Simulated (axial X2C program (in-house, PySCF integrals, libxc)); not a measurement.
**Curves of FmOH⁺ from open-shell CI on f12 s0**

Calculated with an axial X2C code built on PySCF integrals: two-component X2C with atomic mean-field Coulomb and Gaunt terms, basis Fm dyall-v3z, O dyall-v3z, H dyall-v3z (cores contracted in-house). Orbitals come from Hartree–Fock averaged over the configuration Fm f12 s0; CI then distributes these electrons over the f, s shells of Fm. The speed of light was multiplied by 1.3, so these are model numbers.

Scan along the Fm–O bond with OH moving as one mass, its bond held at 0.950 Å; masses Fm 257.095 u, O 15.995 u, H 1.008 u. Energies in cm⁻¹ from the lowest point; levels are followed by energy order within each Ω. Lowest level at 2.075 Å: 100% f12.

```csv
R (Å),(1)Ω=0,(1)Ω=1,(1)Ω=2,(1)Ω=3,(1)Ω=4,(1)Ω=5,(1)Ω=6
1.930,2136,2182,2334,2624,3098,3871,5078
2.002,463,512,668,961,1431,2157,3246
2.075,0,49,205,495,952,1633,2620
2.158,581,629,783,1063,1499,2130,3019
2.241,2000,2047,2195,2463,2873,3458,4261
2.334,4258,4303,4444,4696,5077,5611,6332
2.449,7645,7687,7818,8048,8392,8869,9503
```

**Question.** Fit the curves (1)Ω=0, (1)Ω=1, (1)Ω=2, (1)Ω=3, (1)Ω=4, (1)Ω=5, (1)Ω=6 near their minima.

**Answer.** From the open-shell CI curves, Te from the lowest:

| level | Te (cm⁻¹) | Re (Å) | ωe (cm⁻¹) |
| --- | --- | --- | --- |
| (1)Ω=0 | 0 | 2.071 | 607.9 |
| (1)Ω=1 | 49 | 2.071 | 607.6 |
| (1)Ω=2 | 205 | 2.072 | 606.6 |
| (1)Ω=3 | 495 | 2.072 | 604.5 |
| (1)Ω=4 | 953 | 2.073 | 601.1 |
| (1)Ω=5 | 1634 | 2.077 | 597.2 |
| (1)Ω=6 | 2614 | 2.084 | 592.4 |

Without dynamic correlation distances can be off by several hundredths of an Å (long for ionic bonds, short for multiple bonds) and the wavenumbers are rough.

The 7 lowest curves are shown; the next is (2)Ω=4, from 5382 cm⁻¹.

Dynamic correlation is missing, so gaps between terms are too wide and other configurations may lie lower; the lowest level listed is that of this model, not necessarily the ground state. At most 4 roots were kept for each Ω > 0 (twice that for Ω = 0) within 2.2 eV of the lowest, so higher up levels can be missing between those listed; levels with Ω > 0 are doubly degenerate and listed once, Ω = 0 levels singly. States that fill the shells left empty in the average are placed too high. The molecule was held linear; bending was not examined.

Timing: 9 timed runs behind this (inputs of 3 atoms) needed 1.8 to 34 s of wall time each (median 2.5 s), on one thread of Arm Neoverse V2. The hosts were shared with other jobs, which can slow a run.
